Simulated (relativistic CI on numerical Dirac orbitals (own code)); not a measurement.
**Radial parameters of Rf⁷⁹⁺**

Calculated at this level of theory: Dirac-Coulomb-Breit CI, orbitals from a KLI potential per configuration, model QED (radiative potential, 1s self-energy scaled to tabulated hydrogen-like ionisation energies), unscaled Slater integrals (own radial code, finite nucleus).

Slater integrals F^k, G^k are unscaled and averaged over j, outside the closed core [Ne]; ζ comes from projecting the Hamiltonian with its Breit term on Σ l·s of the shell.

- 3s2.3p6.3d7: F^2(3d,3d) = 903680, F^4(3d,3d) = 583360, ζ(3d) = 1.1144e+06 cm⁻¹; <r>(3d) = 0.1127, <r^2>(3d) = 0.01474 (bohr units).
- 3s2.3p5.3d8: ζ(3p) = 9.8273e+06, F^2(3d,3d) = 903010, F^4(3d,3d) = 582890, F^2(3p,3d) = 791910, G^1(3p,3d) = 847920, G^3(3p,3d) = 561880, ζ(3d) = 1.1093e+06 cm⁻¹; <r>(3p) = 0.1223, <r^2>(3p) = 0.01753, <r>(3d) = 0.1128, <r^2>(3d) = 0.01476 (bohr units).
- 3s2.3p4.3d9: F^2(3p,3p) = 775100, ζ(3p) = 9.8275e+06, F^2(3p,3d) = 791610, G^1(3p,3d) = 847980, G^3(3p,3d) = 561810, ζ(3d) = 1.1041e+06 cm⁻¹; <r>(3p) = 0.1223, <r^2>(3p) = 0.01754, <r>(3d) = 0.1129, <r^2>(3d) = 0.01478 (bohr units).

(1) Give the Racah parameters of the d shell in 3s2.3p6.3d7.

Averages of the first 10 configurations, taken without configuration mixing, which lowers the lowest level and can move excited configurations by several eV; other configurations of the list can lie among them:

| Configuration | Parity | States | Average energy above the lowest level (eV) |
| --- | --- | --- | --- |
| 3s2.3p6.3d7 | even | 120 | 433.7 |
| 3s2.3p5.3d8 | odd | 270 | 1817.7 |
| 3s2.3p4.3d9 | even | 150 | 3214.6 |
| 3s.3p6.3d8 | even | 90 | 3452.4 |
| 3p6.3d9 | even | 10 | 6488.7 |
| 3s.3p5.3d9 | odd | 120 | 4833.6 |
| 3s2.3p6.3d6.4s | even | 420 | 4273.6 |
| 3s2.3p6.3d6.4p | odd | 1260 | 4898.2 |
| 3s2.3p4.3d8.4s | even | 1350 | 7028.0 |
| 3s2.3p6.3d6.4d | even | 2100 | 5434.1 |

## Answers

(1) B = F²/49 − 5F⁴/441 = 11828 cm⁻¹ and C = 35F⁴/441 = 46298 cm⁻¹.

Timing: the run behind this needed 2.5 s (wall time) on one thread (processor not recorded).
